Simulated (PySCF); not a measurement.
Isomers of C6H14SSi2.

All values: PBE0/pcSseg-1 (PySCF) at GFN2-xTB geometries, gas phase, one conformer each.

(1) Rank by the highest IAO charge on any atom, lowest value first.
A. `[CH3:1][CH2:2][S:3][SiH2:4][CH2:5][CH2:6][C:7]#[C:8][SiH3:9]` with C1–C2–S3–Si4 72°, C2–S3–Si4–C5 165°, S3–Si4–C5–C6 54°, Si4–C5–C6–C7 180°
B. `[CH3:1][C@:2]1([SH:3])[C@H:4]2[CH2:5][C@:6]1([CH3:7])[SiH2:8][SiH2:9]2` with C1–C2–S3–H -64°
C. `[C@]12(C)[SiH2]S[SiH2][C@H]([C@H]1C)C2`
D. `[CH:1]#[C:2][SiH2:3][S:4][Si@H:5]([CH3:6])[CH2:7][CH2:8][CH3:9]` with C2–Si3–S4–Si5 -43°, Si3–S4–Si5–C6 -44°, S4–Si5–C7–C8 64°, Si5–C7–C8–C9 -178°
E. `[CH3:1][C:2]#[C:3][SiH2:4][CH2:5][SiH2:6][S:7][CH2:8][CH3:9]` with C3–Si4–C5–Si6 -170°, Si4–C5–Si6–S7 -60°, C5–Si6–S7–C8 157°, Si6–S7–C8–C9 71°

(2) Rank by the lowest IAO charge on any atom, lowest value first.
A. `[CH3:1][CH2:2][S:3][SiH2:4][CH2:5][CH2:6][C:7]#[C:8][SiH3:9]` with C1–C2–S3–Si4 72°, C2–S3–Si4–C5 165°, S3–Si4–C5–C6 54°, Si4–C5–C6–C7 180°
B. `[CH:1]#[C:2][SiH2:3][S:4][Si@H:5]([CH3:6])[CH2:7][CH2:8][CH3:9]` with C2–Si3–S4–Si5 -43°, Si3–S4–Si5–C6 -44°, S4–Si5–C7–C8 64°, Si5–C7–C8–C9 -178°
C. `[CH3:1][C:2]#[C:3][SiH2:4][CH2:5][SiH2:6][S:7][CH2:8][CH3:9]` with C3–Si4–C5–Si6 -170°, Si4–C5–Si6–S7 -60°, C5–Si6–S7–C8 157°, Si6–S7–C8–C9 71°
D. `[CH3:1][C@:2]1([SH:3])[C@H:4]2[CH2:5][C@:6]1([CH3:7])[SiH2:8][SiH2:9]2` with C1–C2–S3–H -64°
E. `C[C@@H]1[C@@H]2C[C@@]1(C)[SiH2]S[SiH2]2`

(3) Rank by HOMO–LUMO gap, lowest first.
A. `C[C@@H]1[C@@H]2C[C@@]1(C)[SiH2]S[SiH2]2`
B. `[CH:1]#[C:2][SiH2:3][S:4][Si@H:5]([CH3:6])[CH2:7][CH2:8][CH3:9]` with C2–Si3–S4–Si5 -43°, Si3–S4–Si5–C6 -44°, S4–Si5–C7–C8 64°, Si5–C7–C8–C9 -178°
C. `[CH3:1][C:2]#[C:3][SiH2:4][CH2:5][SiH2:6][S:7][CH2:8][CH3:9]` with C3–Si4–C5–Si6 -170°, Si4–C5–Si6–S7 -60°, C5–Si6–S7–C8 157°, Si6–S7–C8–C9 71°

Answers

(1) B (+0.425 e), A (+0.683 e), C (+0.701 e), E (+0.784 e), D (+0.851 e).

(2) C (-0.823 e), B (-0.723 e), A (-0.523 e), E (-0.460 e), D (-0.424 e).

(3) B (6.60 eV), C (6.76 eV), A (7.01 eV).

All values together:

```tsv
SMILES	μ (D)	HOMO (eV)	LUMO (eV)	lowest IAO charge (e)	highest IAO charge (e)	lowest Hirshfeld charge (e)	highest Hirshfeld charge (e)
CCS[SiH2]CCC#C[SiH3]	2.28	-6.87	0.01	-0.523 (C)	+0.683 (Si)	-0.183 (C)	+0.331 (Si)
CC#C[SiH2]C[SiH2]SCC	1.61	-6.69	0.07	-0.823 (C)	+0.784 (Si)	-0.244 (C)	+0.346 (Si)
C[C@]1(S)[C@H]2C[C@]1(C)[SiH2][SiH2]2	1.13	-6.71	0.14	-0.424 (C)	+0.425 (Si)	-0.130 (C)	+0.235 (Si)
C#C[SiH2]S[Si@H](C)CCC	2.05	-7.12	-0.53	-0.723 (C)	+0.851 (Si)	-0.215 (C)	+0.350 (Si)
C[C@@H]1[C@@H]2C[C@@]1(C)[SiH2]S[SiH2]2	3.09	-7.02	-0.01	-0.460 (S)	+0.701 (Si)	-0.198 (S)	+0.320 (Si)
```

Conformers: `[CH3:1][CH2:2][S:3][SiH2:4][CH2:5][CH2:6][C:7]#[C:8][SiH3:9]` with C1–C2–S3–Si4 72°, C2–S3–Si4–C5 165°, S3–Si4–C5–C6 54°, Si4–C5–C6–C7 180°; `[CH3:1][C:2]#[C:3][SiH2:4][CH2:5][SiH2:6][S:7][CH2:8][CH3:9]` with C3–Si4–C5–Si6 -170°, Si4–C5–Si6–S7 -60°, C5–Si6–S7–C8 157°, Si6–S7–C8–C9 71°; `[CH3:1][C@:2]1([SH:3])[C@H:4]2[CH2:5][C@:6]1([CH3:7])[SiH2:8][SiH2:9]2` with C1–C2–S3–H -64°; `[CH:1]#[C:2][SiH2:3][S:4][Si@H:5]([CH3:6])[CH2:7][CH2:8][CH3:9]` with C2–Si3–S4–Si5 -43°, Si3–S4–Si5–C6 -44°, S4–Si5–C7–C8 64°, Si5–C7–C8–C9 -178°.

Time and hardware: 5 timed runs behind this (PBE0/pcSseg-1 NMR shielding; inputs of 23 atoms) took 85 s to 2 min of wall time each (median 1.9 min), on one thread of Arm Neoverse N1 or Arm Neoverse V1. The hosts were shared with other jobs.
